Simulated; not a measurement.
Values are calculated unless marked as measured or tabulated.
The tennessine ion Ts2+, 115 electrons, occupied as [Rn] 5f14 6d9 7s2 7p4 (not the ground configuration).

Code: a radial shooting solver on a logarithmic mesh with Libxc functionals. Model: scalar-relativistic Kohn-Sham, r2SCAN, spin-polarised, spherical densities, finite nucleus; open shells are filled with parallel spins first (spin-orbit coupling, left out, can overturn this in heavy ions); meta-GGA in the generalised Kohn-Sham scheme; Fermi nuclear charge, rms radius 6.13 fm (estimated from 0.836 A^(1/3) + 0.57 fm).

Energy parts (eV):
part                       energy
total                 -1439310.36
kinetic                1989532.28
electron-nucleus      -3908514.15
Hartree                 499843.16
exchange-correlation    -20171.65

Orbitals (lengths in bohr, moments of r in powers of bohr; r(max) is where P^2 peaks; r(90%) holds 90 % of the orbital's charge):
| orbital | occ. | eigenvalue (eV) | <r^2> | r(max) | r(90%) |
|---|---|---|---|---|---|
| 1s up | 1 | -217511.9 | 0.0001192 | 0.004615 | 0.0173 |
| 1s down | 1 | -217511.9 | 0.0001192 | 0.004615 | 0.0173 |
| 2s up | 1 | -45392.16 | 0.001722 | 0.03126 | 0.0601 |
| 2s down | 1 | -45392.06 | 0.001722 | 0.03126 | 0.0601 |
| 2p up | 3 | -32908.04 | 0.001900 | 0.02995 | 0.0647 |
| 2p down | 3 | -32907.93 | 0.001900 | 0.02995 | 0.0647 |
| 3s up | 1 | -12349.50 | 0.01133 | 0.09146 | 0.147 |
| 3s down | 1 | -12349.46 | 0.01133 | 0.09146 | 0.147 |
| 3p up | 3 | -9034.867 | 0.01422 | 0.1017 | 0.166 |
| 3p down | 3 | -9034.826 | 0.01422 | 0.1017 | 0.166 |
| 3d up | 5 | -7207.721 | 0.01229 | 0.08485 | 0.159 |
| 3d down | 5 | -7207.643 | 0.01229 | 0.08485 | 0.159 |
| 4s up | 1 | -3646.723 | 0.05055 | 0.2033 | 0.302 |
| 4s down | 1 | -3646.620 | 0.05055 | 0.2033 | 0.302 |
| 4p up | 3 | -2575.283 | 0.06614 | 0.2316 | 0.347 |
| 4p down | 3 | -2575.213 | 0.06613 | 0.2316 | 0.347 |
| 4d up | 5 | -1879.023 | 0.07165 | 0.2349 | 0.367 |
| 4d down | 5 | -1878.930 | 0.07165 | 0.2349 | 0.367 |
| 4f up | 7 | -1258.389 | 0.06410 | 0.1975 | 0.358 |
| 4f down | 7 | -1258.290 | 0.06410 | 0.1975 | 0.358 |
| 5s up | 1 | -1016.755 | 0.1929 | 0.4040 | 0.583 |
| 5s down | 1 | -1016.473 | 0.1930 | 0.4040 | 0.583 |
| 5p up | 3 | -658.5139 | 0.2645 | 0.4685 | 0.686 |
| 5p down | 3 | -658.2917 | 0.2645 | 0.4686 | 0.686 |
| 5d up | 5 | -399.6327 | 0.3345 | 0.5133 | 0.780 |
| 5d down | 5 | -399.4246 | 0.3344 | 0.5134 | 0.780 |
| 6s up | 1 | -231.7378 | 0.7548 | 0.7851 | 1.15 |
| 6s down | 1 | -231.1351 | 0.7534 | 0.7845 | 1.15 |
| 5f up | 7 | -165.3325 | 0.4503 | 0.5548 | 0.930 |
| 5f down | 7 | -165.0384 | 0.4494 | 0.5547 | 0.929 |
| 6p up | 3 | -127.9968 | 1.168 | 0.9536 | 1.44 |
| 6p down | 3 | -127.0942 | 1.164 | 0.9531 | 1.44 |
| 6d up | 5 | -53.8799 | 1.991 | 1.171 | 1.93 |
| 6d down | 4 | -52.7122 | 1.965 | 1.169 | 1.91 |
| 7s up | 1 | -45.5852 | 3.682 | 1.657 | 2.58 |
| 7s down | 1 | -43.7276 | 3.602 | 1.644 | 2.55 |
| 7p up | 3 | -23.8203 | 6.761 | 2.213 | 3.51 |
| 7p down | 1 | -21.6326 | 6.966 | 2.213 | 3.59 |

The highest occupied level is 7p down at -21.633 eV. The density falls to 0.001 e/bohr^3 at r = 4.23 bohr. Spin moment in Bohr magnetons: 3.

Run time: the calculation behind this took 0.79 s (wall time) on one thread (processor not recorded).
